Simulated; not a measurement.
`[CH3][Al]([CH3])[O]B(O)O` + `OBCl` → `[CH3][Al]([CH3])[O]BCl` + `OB(O)O`  (ligand exchange at the Al–O bond)

Program: an electronic-structure code. Geometries: PBE0-D4/def2-TZVP. ΔE: electronic, gas phase. CCSD(T)/CBS is the MP2 limit (def2-TZVPP, def2-QZVPP) plus CCSD(T) − MP2 in def2-TZVPP, frozen cores. This one scheme is used for every species. DFT in def2-TZVPP. Each species was taken in one conformer, which may not be the lowest. Close contacts that the SMILES don't draw, and that count in the energies: Cl···Al 2.55 Å in `[CH3][Al]([CH3])[O]BCl`.

| level | ΔE (kJ/mol) |
| --- | --- |
| r2SCAN | -14.8 |
| MP2/def2-QZVPP | -15.5 |

(1) What does CCSD(T)/CBS give? (An estimate is asked.)

Largest T1 diagnostic among the species: 0.012.

## Answers

(1) The program gave: -13.9 kJ/mol. The listed levels differ from it by -0.9, -1.6 kJ/mol.

The D4 term adds −5.7 kJ/mol with B3LYP and −3.0 kJ/mol with PBE0; it sums over pairs of atoms, weighted by their polarisabilities, and B3LYP, whose exchange is more repulsive, gets the larger term. In def2-TZVPP, CCSD(T) changes the Hartree–Fock value by −16.9 kJ/mol (the triples alone add −3.5 kJ/mol) and MP2 changes it by −19.1 kJ/mol.

B3LYP here is the variant with VWN-RPA as its local correlation; programs differ in this.

CCSD(T)/CBS has its own doubt, a few kJ/mol and more with outer-core shells, so smaller differences from it don't rank the levels.

Wall-clock times of runs on species here (5 to 15 atoms): PBE0-D4/def2-TZVPP single point (4 runs), 0.95 to 2.2 s each on 2 threads, plus one NVIDIA H100 GPU for 2 of the runs; CCSD(T)/def2-QZVPP single point (2 runs), 11 s to 4.8 min each on 2 threads, plus one NVIDIA H100 GPU for one of the runs. The processor was AMD EPYC 7R13 (where recorded). Some hosts and some GPUs were shared with other jobs. The program was a development build.
